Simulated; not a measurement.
Program: an electronic-structure code.

Input:

```yaml
crystal:
  periodic: [false, false, false]
  atoms:
    - { symbol: C, position_ang: [-0.086884, 1.895408, 0.422661] }
    - { symbol: C, position_ang: [-0.085039, 0.644403, -0.089594] }
    - { symbol: Sb, position_ang: [-1.985711, -0.551453, -0.259015] }
    - { symbol: O, position_ang: [1.043016, 0.18172, -0.725016] }
    - { symbol: C, position_ang: [1.360361, -1.204226, -0.625543] }
    - { symbol: H, position_ang: [0.835312, 2.499065, 0.400069] }
    - { symbol: H, position_ang: [-0.992586, 2.336366, 0.855632] }
    - { symbol: H, position_ang: [-2.792277, 0.517152, 0.849147] }
    - { symbol: H, position_ang: [-1.596438, -1.643636, 1.047446] }
    - { symbol: H, position_ang: [2.259216, -1.373426, -1.248129] }
    - { symbol: H, position_ang: [0.538002, -1.84916, -1.016019] }
    - { symbol: H, position_ang: [1.580029, -1.507413, 0.42226] }
basis:
  gaussian: { orbitals: def2-SVP }
hamiltonian:
  xc: blyp
neb:
  order_check: false
  images: 9
  f_tol: 0.2
  max_iterations: 8
  final_atoms:
    - { symbol: C, position_ang: [-0.18469687, 1.92664622, 0.15190604] }
    - { symbol: C, position_ang: [0.04279421, 0.59911348, 0.26807552] }
    - { symbol: Sb, position_ang: [-1.41772532, -0.74809754, 1.32818306] }
    - { symbol: O, position_ang: [1.28116326, 0.09987267, -0.06007169] }
    - { symbol: C, position_ang: [1.35990404, -1.20380999, -0.63088518] }
    - { symbol: H, position_ang: [0.59162927, 2.58119229, -0.27756793] }
    - { symbol: H, position_ang: [-1.12472298, 2.37895582, 0.48934448] }
    - { symbol: H, position_ang: [-2.65178577, 0.4723834, 1.23958284] }
    - { symbol: H, position_ang: [-2.0235974, -1.49350284, -0.13079515] }
    - { symbol: H, position_ang: [2.43478515, -1.42898958, -0.76623009] }
    - { symbol: H, position_ang: [0.84787466, -1.25857752, -1.61754383] }
    - { symbol: H, position_ang: [0.92137874, -1.98038641, 0.03990094] }
  initial_path:
    images:
      - { positions_ang: [[-0.086884, 1.895408, 0.422661], [-0.085039, 0.644403, -0.089594], [-1.985711, -0.551453, -0.259015], [1.043016, 0.18172, -0.725016], [1.360361, -1.204226, -0.625543], [0.835312, 2.499065, 0.400069], [-0.992586, 2.336366, 0.855632], [-2.792277, 0.517152, 0.849147], [-1.596438, -1.643636, 1.047446], [2.259216, -1.373426, -1.248129], [0.538002, -1.84916, -1.016019], [1.580029, -1.507413, 0.42226]] }
      - { positions_ang: [[-0.09458112, 1.90358651, 0.40906491], [-0.09008163, 0.64865949, -0.04235884], [-1.96283633, -0.55050693, -0.09481313], [1.06462044, 0.17198755, -0.65421766], [1.33631304, -1.21832365, -0.62698912], [0.80304137, 2.52485915, 0.34730046], [-1.00582413, 2.35584635, 0.82882543], [-2.80830542, 0.58983951, 0.80066738], [-1.44770088, -1.72191241, 0.94189869], [2.26072993, -1.3864685, -1.19771201], [0.52868335, -1.7989203, -1.08209723], [1.49294237, -1.57384677, 0.40433013]] }
      - { positions_ang: [[-0.10227823, 1.91176502, 0.39546882], [-0.09512425, 0.65291598, 0.00487631], [-1.93996167, -0.54956085, 0.06938873], [1.08622487, 0.16225511, -0.58341932], [1.31226508, -1.23242131, -0.62843524], [0.77077075, 2.5506533, 0.29453191], [-1.01906225, 2.37532669, 0.80201886], [-2.82433385, 0.66252703, 0.75218775], [-1.29896376, -1.80018882, 0.83635137], [2.26224387, -1.399511, -1.14729501], [0.5193647, -1.74868059, -1.14817545], [1.40585575, -1.64028055, 0.38640027]] }
      - { positions_ang: [[-0.10997535, 1.91994353, 0.38187273], [-0.10016688, 0.65717247, 0.05211147], [-1.917087, -0.54861478, 0.2335906], [1.10782931, 0.15252266, -0.51262098], [1.28821712, -1.24651896, -0.62988136], [0.73850012, 2.57644745, 0.24176337], [-1.03230038, 2.39480704, 0.77521229], [-2.84036227, 0.73521454, 0.70370813], [-1.15022665, -1.87846523, 0.73080406], [2.2637578, -1.4125535, -1.09687802], [0.51004606, -1.69844089, -1.21425368], [1.31876912, -1.70671432, 0.3684704]] }
      - { positions_ang: [[-0.11767247, 1.92812204, 0.36827664], [-0.1052095, 0.66142896, 0.09934663], [-1.89421234, -0.5476687, 0.39779247], [1.12943375, 0.14279021, -0.44182264], [1.26416916, -1.26061662, -0.63132748], [0.7062295, 2.6022416, 0.18899483], [-1.0455385, 2.41428738, 0.74840571], [-2.8563907, 0.80790206, 0.6552285], [-1.00148953, -1.95674164, 0.62525674], [2.26527173, -1.425596, -1.04646103], [0.50072741, -1.64820118, -1.28033191], [1.23168249, -1.7731481, 0.35054053]] }
      - { positions_ang: [[-0.12536958, 1.93630054, 0.35468055], [-0.11025213, 0.66568545, 0.14658178], [-1.87133767, -0.54672263, 0.56199434], [1.15103818, 0.13305776, -0.37102431], [1.2401212, -1.27471427, -0.63277361], [0.67395887, 2.62803575, 0.13622628], [-1.05877663, 2.43376773, 0.72159914], [-2.87241912, 0.88058957, 0.60674888], [-0.85275241, -2.03501805, 0.51970943], [2.26678567, -1.4386385, -0.99604403], [0.49140876, -1.59796148, -1.34641013], [1.14459586, -1.83958187, 0.33261067]] }
      - { positions_ang: [[-0.13723504, 1.93436968, 0.31412565], [-0.07964286, 0.65237105, 0.17088053], [-1.7806152, -0.58699761, 0.71523208], [1.1770632, 0.12642075, -0.30883378], [1.26407777, -1.26053342, -0.63239592], [0.65749295, 2.61866706, 0.05346744], [-1.0719659, 2.42280535, 0.67514821], [-2.82829245, 0.79894834, 0.73331567], [-1.08692141, -1.92671501, 0.38960851], [2.30038556, -1.43670872, -0.95008124], [0.56270194, -1.53008469, -1.40063687], [1.09995244, -1.86774278, 0.27406872]] }
      - { positions_ang: [[-0.1491005, 1.93243882, 0.27357075], [-0.04903359, 0.63905666, 0.19517928], [-1.68989273, -0.62727259, 0.86846982], [1.20308822, 0.11978373, -0.24664326], [1.28803434, -1.24635256, -0.63201824], [0.64102703, 2.60929836, -0.0292914], [-1.08515517, 2.41184297, 0.62869728], [-2.78416578, 0.7173071, 0.85988246], [-1.32109041, -1.81841197, 0.2595076], [2.33398546, -1.43477893, -0.90411846], [0.63399512, -1.46220789, -1.45486361], [1.05530901, -1.89590369, 0.21552678]] }
      - { positions_ang: [[-0.16096596, 1.93050795, 0.23301584], [-0.01842432, 0.62574227, 0.21947803], [-1.59917026, -0.66754758, 1.02170757], [1.22911323, 0.11314671, -0.18445274], [1.3119909, -1.2321717, -0.63164055], [0.62456111, 2.59992967, -0.11205025], [-1.09834444, 2.40088058, 0.58224635], [-2.74003911, 0.63566587, 0.98644925], [-1.5552594, -1.71010892, 0.12940668], [2.36758536, -1.43284915, -0.85815567], [0.7052883, -1.3943311, -1.50909035], [1.01066559, -1.9240646, 0.15698483]] }
      - { positions_ang: [[-0.17283141, 1.92857709, 0.19246094], [0.01218494, 0.61242788, 0.24377677], [-1.50844779, -0.70782256, 1.17494531], [1.25513825, 0.10650969, -0.12226221], [1.33594747, -1.21799085, -0.63126287], [0.60809519, 2.59056098, -0.19480909], [-1.11153371, 2.3899182, 0.53579541], [-2.69591244, 0.55402464, 1.11301604], [-1.7894284, -1.60180588, -0.00069423], [2.40118525, -1.43091937, -0.81219288], [0.77658148, -1.32645431, -1.56331709], [0.96602216, -1.9522255, 0.09844289]] }
      - { positions_ang: [[-0.18469687, 1.92664622, 0.15190604], [0.04279421, 0.59911348, 0.26807552], [-1.41772532, -0.74809754, 1.32818306], [1.28116326, 0.09987267, -0.06007169], [1.35990404, -1.20380999, -0.63088518], [0.59162927, 2.58119229, -0.27756793], [-1.12472298, 2.37895582, 0.48934448], [-2.65178577, 0.4723834, 1.23958284], [-2.0235974, -1.49350284, -0.13079515], [2.43478515, -1.42898958, -0.76623009], [0.84787466, -1.25857752, -1.61754383], [0.92137874, -1.98038641, 0.03990094]] }
  n_images: 5
```

Launched with:

```bash
$ dft run input.yaml --threads 2 --pin off --max-ram 3072MiB --backend cpu --events-out ev --progress --plain --runs-dir out
```

Task: What happens when this is run?

Result: The program refused the input.

```
Error: YAML parse error: error: line 51 column 3: unknown field `n_images`, expected one of images, spring, climbing, order_check, relax_end_points, f_tol, exx_force_gate, max_iterations, max_displacement, density_extrapolation, optimiser, initial_path, freeze_fraction, magnetization_jump, magnetization_bend, levels_near_fermi, parallel_images, constraints, final_atoms
  --> <input>:51:3
   |
49 |       - { positions_ang: [[-0.17283141, 1.92857709, 0.19246094], [0…
50 |       - { positions_ang: [[-0.18469687, 1.92664622, 0.15190604], [0…
51 |   n_images: 5
   |   ^ unknown field `n_images`, expected one of images, spring, climbing, order_check, relax_end_points, f_tol, exx_force_gate, max_iterations, max_displacement, density_extrapolation, optimiser, initial_path, freeze_fraction, magnetization_jump, magnetization_bend, levels_near_fermi, parallel_images, constraints, final_atoms
```

The BLYP/def2-SVP path search behind this (12 atoms in its input) lasted 0.02 s of wall time on 2 threads of AMD EPYC 9R45 (Zen 5). The host was shared with other jobs. The program was a development build.
